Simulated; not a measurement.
Species: Fm. Configuration: [Rn] 5f11 7s1 7p2 (not the ground configuration). All-electron calculation, scalar-relativistic Kohn-Sham, LDA (Slater exchange, Perdew-Wang correlation), spin-polarised, spherical densities, finite nucleus; open shells are filled with parallel spins first (spin-orbit coupling, left out, can overturn this in heavy ions); Fermi nuclear charge, rms radius 5.89 fm (estimated from 0.836 A^(1/3) + 0.57 fm). Program: a radial shooting solver on a logarithmic mesh with Libxc functionals.

Local quantities along the radius. ELF = 1/(1 + alpha^2) is the electron localisation function; alpha = (tau - tau_W)/tau_unif compares the Pauli kinetic energy density with that of the uniform gas (summed over spins). tau is taken from the large components.

r (bohr)     ELF    alpha
0.0008216  1.000  0.01774
0.0009719  1.000  0.01945
0.00115    1.000  0.02155
0.00136    0.999  0.02419
0.001609   0.999  0.02755
0.001903   0.999  0.03191
0.002233   0.999  0.03735
0.002642   0.998  0.04503
0.003125   0.997  0.05567
0.003697   0.995  0.07082
0.004373   0.991  0.09308
0.005173   0.984   0.1268
0.006071   0.970   0.1764
0.007182   0.937   0.2589
0.008496   0.867   0.3922
0.01005    0.734   0.6023
0.01189    0.552   0.9008
0.01406    0.399    1.227
0.0165     0.337    1.403
0.01952    0.370    1.305
0.02309    0.490    1.019
0.02732    0.637   0.7548
0.03232    0.730   0.6075
0.03792    0.744   0.5868
0.04486    0.666   0.7085
0.05307    0.496    1.007
0.06277    0.361    1.330
0.07426    0.387    1.260
0.08784    0.551   0.9035
0.1031     0.681   0.6845
0.1219     0.680   0.6852
0.1442     0.509   0.9815
0.1706     0.329    1.429
0.2019     0.400    1.226
0.2388     0.622   0.7798
0.2802     0.712   0.6353
0.3315     0.633   0.7619
0.3921     0.395    1.237
0.4638     0.303    1.517
0.5487     0.497    1.007
0.6439     0.634   0.7601
0.7617     0.591   0.8323
0.901      0.485    1.030
1.066      0.448    1.109
1.261      0.494    1.012
1.492      0.527   0.9467
1.75       0.467    1.069
2.07       0.291    1.562
2.449      0.145    2.425
2.897      0.177    2.154
3.427      0.449    1.107
4.054      0.676   0.6918
4.758      0.709   0.6407
5.628      0.642   0.7474
6.658      0.491    1.019
7.876      0.276    1.619
9.316      0.096    3.076
11.02      0.019    7.198
12.93      0.002    20.12
15.3       0.000    76.40

On this mesh the ELF has minima near r = 0.017, 0.063, 0.17, 0.46, 1.1, 2.4 bohr, which separate the shells, and maxima near 0.038 (0.74), 0.10 (0.68), 0.28 (0.71), 0.64 (0.63), 1.5 (0.53), 4.8 (0.71).

Run time: the run behind this took 0.46 s of wall time on one thread (processor not recorded).
